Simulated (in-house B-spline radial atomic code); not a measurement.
**RPA and G0W0 on r2SCAN: U6+**

Configuration [Xe] 4f14 5d10 6s2 6p6, mean-field start r2SCAN. Computed with a B-spline radial code for spherical atoms: all electrons, scalar-relativistic (spin-free one-electron X2C), finite nucleus, each spin shell either full or empty, empty states to l = 9 with an (l + 1/2)⁻⁴ tail; G0W0 by contour deformation at full frequency.

Without the two-electron picture change, the correlation of inner shells comes somewhat too large for so heavy an element.

Spin-orbit coupling, left out, splits p levels strongly here.

Command:
```bash
python run_gw.py task.json out
```
Settings (radii: box in bohr, nucleus in fm):
```
Z                        92
electrons                86
configuration            [Xe] 4f14 5d10 6s2 6p6
hamiltonian              x2c
method                   r2scan
lmax                     9
rms_radius               5.8571
spin_polarised           False
box_radius               9.29
intervals                66
```

Time taken, with all properties: 6.6 s on 1 thread of Arm Neoverse N1, on a shared host.

Energies (hartree):

| term | value |
| --- | --- |
| mean-field total | -27981.14875 |
| Hartree-Fock functional on these orbitals | -27973.91734 |
| direct second order | -8.8632 |
| second-order exchange | 2.1799 |
| SOSEX correction | 2.0682 |

(1) What is the RPA correlation energy, and what remains with SOSEX?

Quasi-particle levels (eV):

```
level  occupied  mean field  Σx - vxc     Σc  QP weight    G0W0
   6p       yes      -86.75     -5.60      ?          ?       ?
   5f        no      -70.88     11.94  -4.66      0.929  -63.61
```

G0W0 = mean field + (Σx - vxc) + Σc, with Σc (partial-wave tail included) taken at the quasi-particle energy. Only the outer levels were computed. Levels of low weight are left out.

(2) Where does G0W0 put 6p?

Results:

(1) RPA gives -7.89 hartree (-2.5 eV per electron); RPA + SOSEX gives -5.8218, and the second-order doubles -6.6833 hartree (no singles). SOSEX takes back 26 % of the RPA value.

(2) At -93.28 eV, with Σc = -0.93 eV and a quasi-particle weight of 0.925. The tabulated removal energy is 89 ± 2 eV (NIST, tabulated theory); the calculation leaves out spin-orbit coupling, Breit and QED terms, and what these don't explain is the method's own error.
